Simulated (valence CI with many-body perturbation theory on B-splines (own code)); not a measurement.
## Cf LXXVII: what the settings do

Calculated by valence CI with perturbative core correlation (CI+MBPT): four valence electrons over a frozen Dirac-Fock core [Ar], radial functions for each j: 6 s, 6 p, 5 d, 5 f, 1 g, with the one-electron correlation potential Σ1 (screened to all orders), the two-electron term Σ2, the three-electron term Σ3, Breit, model QED; selected single and double excitations, second order for the rest, scaled by the run's own slope (own B-spline code, finite nucleus).

The last digits are not significant, and no measured levels were compared; by estimate large intervals hold to a few tenths of a per cent, small ones and those within an open d or f shell to about a per cent. Only levels of the ground parity were solved; by the run's estimate the other parity begins above the list, which can be wrong where configurations are misplaced.

The reference run has the lowest level (3d3/2^4) J=0 and an ionisation energy of 10137.8 eV. Its largest variational space holds 5125 state functions.

Levels are named by their leading jj configuration (3d3/2^4 stands for four electrons in 3d with j = 3/2), which in mixed levels can hold well under half, so a name can repeat and another be missing.

Changed runs:
A. box radius (bohr) 1.4884 → 1.55; Breit term on → off
B. selection threshold (hartree) 2e-08 → 1e-05
C. correlating orbitals by l 3 3 3 3 1 → 4 5 5 0 0; core polarisation of operators on → off
D. closed core [Ar] → [Ar] 3d1 (bad on purpose)

Excitation energies of the reference run in cm⁻¹, and shifts in cm⁻¹:

```tsv
Level	Reference	A	B	C
(3d3/2^3 3d5/2) J=1	2095520	+42104	-2.1	-961
(3d3/2^3 3d5/2) J=4	2213960	+77711	-3.0	-516
(3d3/2^3 3d5/2) J=2	2279510	+57390	-3.0	+233
(3d3/2^3 3d5/2) J=3	2311960	+59664	-4.1	+227
Ionisation energy (eV)	10137.8	+14.3	+0.0012	-0.38
```

Run D: It gave no result: the perturbation theory needs a core of closed shells. The program said: "the core must hold closed shells only".

Cost: 4 of the runs behind this needed 12 to 16 s of wall time each, on one thread of Arm Neoverse V1. The hosts were shared, so the times are rough.
